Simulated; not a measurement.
Calculated with an electronic-structure code (gas phase, PBE0-D4/def2-TZVP geometries, no zero-point term in ΔE). CBS: MP2 limit from def2 TZ/QZ plus the TZ coupled-cluster correction, frozen cores. Functionals use def2-TZVPP. def2 core potentials past Kr. For Sb outer-core shells are correlated without core-valence functions, which leaves a few kJ/mol of doubt a bond. Each species was taken in one conformer, which may not be the lowest.

`[CH3][AlH][SiH2][SbH2]` + `CO[SiH](C)O` → `C[SiH](O)[SbH2]` + `CO[SiH2][AlH][CH3]`  (redistribution)

```
          level  ΔE (kJ/mol)
        PBE0-D4         77.5
         B2PLYP         68.0
           PBE0         75.5
CCSD/def2-TZVPP         69.3
```

Question: What does CCSD(T)/CBS give? (Best estimate.)

Answer: The calculation gave: +75.2 kJ/mol. The listed levels differ from it by 2.3, -7.2, 0.3, -5.9 kJ/mol.

Largest T1 diagnostic among the species: 0.014.

In def2-TZVPP, CCSD(T) changes the Hartree–Fock value by +24.9 kJ/mol (the triples alone add +4.9 kJ/mol) and MP2 changes it by +27.5 kJ/mol. The D4 term adds +4.2 kJ/mol with B3LYP and +2.0 kJ/mol with PBE0; it sums over pairs of atoms, weighted by their polarisabilities, and B3LYP, whose exchange is more repulsive, gets the larger term.

B3LYP here is the variant with VWN-RPA as its local correlation; programs differ in this.

CCSD(T)/CBS has its own doubt, a few kJ/mol and more with outer-core shells, so smaller differences from it don't rank the levels.

Wall-clock times of runs on species here (11 to 14 atoms): PBE0-D4/def2-TZVPP single point (4 runs), 3.5 to 13 s each on 2 to 4 threads, plus one NVIDIA H100 GPU for one of the runs; CCSD(T)/def2-TZVPP single point (4 runs), 9.6 s to 17 min each on 2 to 4 threads, plus one NVIDIA H100 GPU for one of the runs. They ran on AMD EPYC 7R13 or Arm Neoverse V1. The hosts and some GPUs were shared, so the times are rough. The program was a development build.
